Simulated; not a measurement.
Breaking the Al1–H2 bond in AlH5O (SMILES O.[AlH3]) (multiplicity 1 held, fragments rigid). Energies count from the point at 1.590 Å.
Geometry at that point (charge 0, multiplicity 1):
```xyz
7

Al    -0.698     0.356    -0.109
H     -0.936     0.859     1.380
H     -0.197     1.436    -1.171
H     -1.508    -0.891    -0.671
O      1.065    -0.612     0.225
H      1.761    -0.071     0.618
H      1.437    -1.063    -0.544
```

Restricted levels (R-, RO-) in cc, def2 and unpolarised 6-31G sets keep to the state of the molecule at rest. Active spaces are followed from a long bond inwards. Curves can end on different states.

Cores are frozen in the correlated methods.

Programs: an electronic-structure code (Gaussian orbitals).

R-PBE/cc-pV(T+d)Z gives 104.67 kcal/mol for the energy at R = 5.087 Å.

Problem. Predict the shift from PBE, with its sign, for: R-r2SCAN/cc-pV(T+d)Z, R-wB97X-V/cc-pV(T+d)Z, R-MP2/cc-pV(T+d)Z, R-CCSD(T)/cc-pV(T+d)Z, SC-NEVPT2 on CASSCF(2,2)/cc-pV(T+d)Z, FIC-MRCISD+Q on CASSCF(2,2)/cc-pV(T+d)Z.

Solution. R-r2SCAN/cc-pV(T+d)Z 8.42; R-wB97X-V/cc-pV(T+d)Z 33.47; R-MP2/cc-pV(T+d)Z 20.24; R-CCSD(T)/cc-pV(T+d)Z -28.57; SC-NEVPT2 on CASSCF(2,2)/cc-pV(T+d)Z -18.04; FIC-MRCISD+Q on CASSCF(2,2)/cc-pV(T+d)Z -13.96 kcal/mol. 3 of 6 lie above PBE; the widest gap is to R-wB97X-V/cc-pV(T+d)Z. At this long bond restricted CCSD(T) has broken down (T1 = 0.14) and falls below both multireference levels: its value is a failure of the method, not the bond's true energy.

Doubts at one or more of the structures used: a restricted determinant that unrestricted orbitals would lower (R-PBE/cc-pV(T+d)Z, R-r2SCAN/cc-pV(T+d)Z, R-wB97X-V/cc-pV(T+d)Z, R-MP2/cc-pV(T+d)Z, R-CCSD(T)/cc-pV(T+d)Z); other coupled-cluster roots lie near (R-CCSD(T)/cc-pV(T+d)Z); T1 above 0.05 (R-CCSD(T)/cc-pV(T+d)Z).

The program is an electronic-structure code.
